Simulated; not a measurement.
CH6FNSi2, SMILES `CN1[SiH2][SiH]1F`, relaxed with RKS PBE-D4/def2-SVP from a rough embedded geometry. The force threshold is 0.03 eV/Å; the program also tests the step.

Total charge 0; spin multiplicity 1.

Start:

```xyz
11

C     0.488    1.192    0.240
N     0.279   -0.077   -0.274
Si    0.334   -1.480    0.571
Si   -1.150   -0.710   -0.947
F    -2.314    0.221   -0.446
H    -0.235    1.541    1.040
H     0.385    1.985   -0.546
H     1.473    1.343    0.687
H     0.096   -1.189    1.991
H     1.527   -2.243    0.158
H    -0.882   -0.583   -2.474
```

```csv
step,energy (eV),largest force (eV/Å),largest move (Å)
1,-21073.9036,2.984,0.000
2,-21074.7462,1.661,0.195
3,-21075.0649,0.407,0.196
4,-21075.1266,0.575,0.192
5,-21075.1711,0.542,0.200
6 (rejected),-21075.1388,0.710,0.200
7,-21075.1962,0.102,0.085
8,-21075.1978,0.127,0.061
9,-21075.1997,0.018,0.027
```

End:

```xyz
11

C     0.630    1.461    0.261
N     0.066    0.152   -0.004
Si    0.266   -1.526    0.576
Si   -1.116   -0.665   -0.974
F    -2.703   -0.322   -0.706
H     0.170    1.941    1.153
H     0.477    2.140   -0.603
H     1.724    1.394    0.445
H    -0.149   -1.818    1.996
H     1.614   -2.157    0.322
H    -0.981   -0.599   -2.467
```

It took 13 s on 4 threads of a server CPU on a shared host, with 0.16 GiB of host memory at the peak.

Hardware used for the timed runs behind this: 4 threads of Arm Neoverse V1 (where recorded). Some machines were shared, and the program was a development build.
